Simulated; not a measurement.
Reactions of CH6BNO2 (`NCB(O)O`).

Program: an electronic-structure code. Geometries: PBE0-D4/def2-TZVP. ΔE: electronic, gas phase. CBS: MP2 limit from def2 TZ/QZ plus the TZ coupled-cluster correction, frozen cores. This one scheme is used for every species. Functionals use def2-TZVPP. def2 core potentials past Kr. For Br, Ge, I, In, Se outer-core shells are correlated without core-valence functions, which leaves a few kJ/mol of doubt a bond. Scalar relativity is left out up to krypton. Each species was taken in one conformer, which may not be the lowest.

| reaction | CCSD(T)/CBS(def2) (kcal/mol) |
| --- | --- |
| `NCB(O)O` + H–F → `OB(O)F` + CH₃NH₂ | -29.2 |
| `NCB(O)O` + `C=CCO` → `C=CCOB(O)O` + CH₃NH₂ | ? |
| `NCB(O)O` + `[OH][GeH3]` → `NC[O][GeH3]` + `OBO` | 15.1 |
| `NCB(O)O` + `C[SeH]` → `C[Se]CN` + `OBO` | 8.4 |
| `NCB(O)O` + `CC(O)=S` → `CB(O)CN` + `OC(O)=S` | 35.9 |
| `NCB(O)O` + `CC(C)[O][Zn][F]` → `OB(O)[O][Zn][F]` + `CC(C)CN` | ? |
| `NCB(O)O` + HCl → `OB(O)Cl` + CH₃NH₂ | ? |
| `NCB(O)O` + HI → `OB(O)CI` + NH₃ | -6.9 |
| `NCB(O)O` + `[CH3][In]([NH2])[Br]` → `NCB(N)O` + `[CH3][In]([OH])[Br]` | 1.3 |

(1) Fill in the missing values. (Estimate.)

Largest T1 diagnostic: 0.017, for `CC(O)=S`.

Answers

(1) Computed: `NCB(O)O` + `C=CCO` → `C=CCOB(O)O` + CH₃NH₂: -25.7 kcal/mol; `NCB(O)O` + `CC(C)[O][Zn][F]` → `OB(O)[O][Zn][F]` + `CC(C)CN`: -36.8 kcal/mol; `NCB(O)O` + HCl → `OB(O)Cl` + CH₃NH₂: -16.3 kcal/mol.

Wall times of runs on species here: PBE0-D4/def2-TZVP vibrational analysis (17 runs), 1.2 s to 4.1 min each. They ran on 2 to 4 threads of various AMD EPYC, Arm Neoverse and Intel Xeon processors (where recorded), plus one NVIDIA H100 GPU for one of the runs. Some shared hosts and GPUs; development build.
